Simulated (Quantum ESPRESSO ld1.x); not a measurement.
The protactinium ion Pa27+, configuration [Kr] 4d10 4f14 5s2 5p2 (the NIST ground configuration).

Method: scalar-relativistic Kohn-Sham, LDA (Slater exchange, VWN5 correlation), spin-polarised, spherical densities, point nucleus; open shells are filled with parallel spins first; computed with ld1.x of Quantum ESPRESSO 7.5.

Energy parts (eV):
part                      energy
total                  -731633.4
kinetic                 858718.4
electron-nucleus      -1804125.6
Hartree                 225235.7
exchange-correlation    -11461.8

Orbitals (lengths in bohr, moments of r in powers of bohr; <r^-3> diverges for s and p1/2; r(90%) holds 90 % of the orbital's charge):
\begin{tabular}{lrrrrrr}
orbital & occ. & eigenvalue (eV) & r(90%) & <r^-3> & <r^4> & <1/r> \\ \hline
1s up & 1 & -113704 & 0.0256 & - & 2.072e-07 & 120.6 \\
1s down & 1 & -113704 & 0.0256 & - & 2.072e-07 & 120.6 \\
2s up & 1 & -21760.0 & 0.0909 & - & 0.00002852 & 28.40 \\
2s down & 1 & -21759.6 & 0.0909 & - & 0.00002852 & 28.40 \\
2p up & 3 & -18262.4 & 0.0885 & 45380 & 0.00002571 & 23.82 \\
2p down & 3 & -18261.8 & 0.0885 & 45380 & 0.00002571 & 23.82 \\
3s up & 1 & -5996.20 & 0.220 & - & 0.001004 & 10.48 \\
3s down & 1 & -5995.75 & 0.220 & - & 0.001004 & 10.48 \\
3p up & 3 & -5022.43 & 0.231 & 10990 & 0.001188 & 9.192 \\
3p down & 3 & -5021.94 & 0.231 & 10990 & 0.001188 & 9.192 \\
3d up & 5 & -4167.42 & 0.217 & 1235 & 0.0009125 & 8.544 \\
3d down & 5 & -4166.95 & 0.217 & 1235 & 0.0009124 & 8.544 \\
4s up & 1 & -2022.32 & 0.463 & - & 0.01995 & 4.598 \\
4s down & 1 & -2021.56 & 0.463 & - & 0.01992 & 4.599 \\
4p up & 3 & -1701.39 & 0.501 & 2926 & 0.02718 & 4.063 \\
4p down & 3 & -1700.53 & 0.501 & 2928 & 0.02710 & 4.064 \\
4d up & 5 & -1375.53 & 0.529 & 301.8 & 0.03313 & 3.688 \\
4d down & 5 & -1374.55 & 0.528 & 302.2 & 0.03296 & 3.691 \\
4f up & 7 & -1029.46 & 0.539 & 68.47 & 0.03490 & 3.369 \\
4f down & 7 & -1028.42 & 0.538 & 68.64 & 0.03456 & 3.373 \\
5s up & 1 & -923.812 & 0.882 & - & 0.2695 & 2.239 \\
5s down & 1 & -919.347 & 0.882 & - & 0.2684 & 2.245 \\
5p up & 2 & -809.503 & 0.960 & 894.7 & 0.3756 & 2.014 \\
5p down & 0 & -804.674 & 0.960 & 898.4 & 0.3753 & 2.017 \\
\end{tabular}

The highest occupied level is 5p up at -809.50 eV. The density falls to 0.001 e/bohr^3 at r = 1.46 bohr.

The run behind this took 0.85 s on one thread (processor not recorded).
